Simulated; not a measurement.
Reactions of C₂H₆GaGeN (`[CH3][GaH][GeH2][C]#N`).

Calculated with an electronic-structure code (gas phase, PBE0-D4/def2-TZVP geometries, no zero-point term in ΔE). CCSD(T)/CBS is the MP2 limit (def2-TZVPP, def2-QZVPP) plus CCSD(T) − MP2 in def2-TZVPP, frozen cores. This one scheme is used for every species. For Ga, Ge outer-core shells are correlated without core-valence functions, which leaves a few kJ/mol of doubt a bond. Scalar relativity is left out up to krypton. One conformer a species, not always the lowest.

(1) Order these by ΔE at CCSD(T)/CBS, lowest first. (Best estimate.)
A. `[CH3][GaH][GeH2][C]#N` + `BC` → `C[BH][GaH][CH3]` + `N#[C][GeH3]`
B. `[CH3][GaH][GeH2][C]#N` + `COCF` → `[CH3][GeH2][C]#N` + `[CH3][GaH][O]CF`
C. `[CH3][GaH][GeH2][C]#N` + `N=C=O` → `[CH3][GaH][N]=C=O` + `N#[C][GeH3]`
D. `[CH3][GaH][GeH2][C]#N` + `[SiH3]S` → `[CH3][GaH][SiH3]` + `N#[C][GeH2][SH]`
E. `[CH3][GaH][GeH2][C]#N` + NH₃ → `N#[C][GeH3]` + `[CH3][GaH][NH2]`

Largest T1 diagnostic: 0.018, for `N=C=O`.

## Answers

(1) B (-1.15 eV), C (-0.55 eV), E (-0.09 eV), D (+0.48 eV), A (+0.66 eV).

Wall times of runs on species here: PBE0-D4/def2-TZVP vibrational analysis (11 runs), 7.5 s to 4.5 min each. They ran on 2 to 4 threads of various AMD EPYC, Arm Neoverse and Intel Xeon processors (where recorded). Some shared hosts; development build.
